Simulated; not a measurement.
The technetium ion Tc3+, configuration [Kr] 4d4.

All-electron calculation, Dirac Kohn-Sham, LDA (Slater exchange, Perdew-Wang correlation), spin-unpolarised, spherical densities, point nucleus; open shells are shared between the two j in proportion to 2j + 1. Program: a radial shooting solver on a logarithmic mesh with Libxc functionals.

Energy parts (eV):
| part | energy |
|---|---|
| total | -116464.868 |
| kinetic | 120948.223 |
| electron-nucleus | -280333.395 |
| Hartree | 46272.237 |
| exchange-correlation | -3351.933 |

Orbitals (lengths in bohr, moments of r in powers of bohr; <r^-3> diverges for s and p1/2):
| orbital | occ. | eigenvalue (eV) | <r^-3> | small-component weight |
|---|---|---|---|---|
| 1s1/2 | 2 | -20861.10 | - | 2.46e-02 |
| 2s1/2 | 2 | -3003.073 | - | 5.06e-03 |
| 2p1/2 | 2 | -2773.491 | - | 5.08e-03 |
| 2p3/2 | 4 | -2655.432 | 2591 | 4.90e-03 |
| 3s1/2 | 2 | -548.1027 | - | 1.36e-03 |
| 3p1/2 | 2 | -459.8118 | - | 1.31e-03 |
| 3p3/2 | 4 | -440.0474 | 439.6 | 1.27e-03 |
| 3d3/2 | 4 | -283.2487 | 65.00 | 1.15e-03 |
| 3d5/2 | 6 | -279.4446 | 61.82 | 1.14e-03 |
| 4s1/2 | 2 | -103.6964 | - | 3.27e-04 |
| 4p1/2 | 2 | -77.5674 | - | 2.80e-04 |
| 4p3/2 | 4 | -74.5020 | 68.31 | 2.68e-04 |
| 4d3/2 | 1.6 | -35.5699 | 6.141 | 1.63e-04 |
| 4d5/2 | 2.4 | -35.2193 | 5.813 | 1.61e-04 |
| 4f5/2 | 0 | -9.9250 | 0.06693 | 2.08e-05 |
| 4f7/2 | 0 | -9.9233 | 0.06669 | 2.07e-05 |
| 5s1/2 | 0 | -28.0108 | - | 6.86e-05 |
| 5p1/2 | 0 | -21.7881 | - | 5.51e-05 |
| 5p3/2 | 0 | -21.3121 | 10.71 | 5.36e-05 |
| 5d3/2 | 0 | -12.7952 | 1.039 | 3.45e-05 |
| 5d5/2 | 0 | -12.7354 | 0.9934 | 3.43e-05 |

The highest occupied level is 4d5/2 at -35.219 eV. For comparison, the ionisation energy in NIST's Atomic Spectra Database is 41 eV (theoretical). In exact Kohn-Sham theory the highest level is minus the ionisation energy, but local and semilocal functionals leave it too shallow, through self-interaction and a potential that decays too fast; potentials with the right tail come closer. Summed over all electrons, <r^2> = 26.24 bohr^2, which gives a Langevin (diamagnetic) susceptibility term of -20.8 x 10^-6 cm^3/mol. The density falls to 0.001 e/bohr^3 at r = 3.27 bohr.

Beside tabulated values, note that spin-unpolarised runs miss the spin-polarisation part of the exchange energy of open shells.

Timing: the run behind this took 0.15 s (wall time) on one thread (processor not recorded).
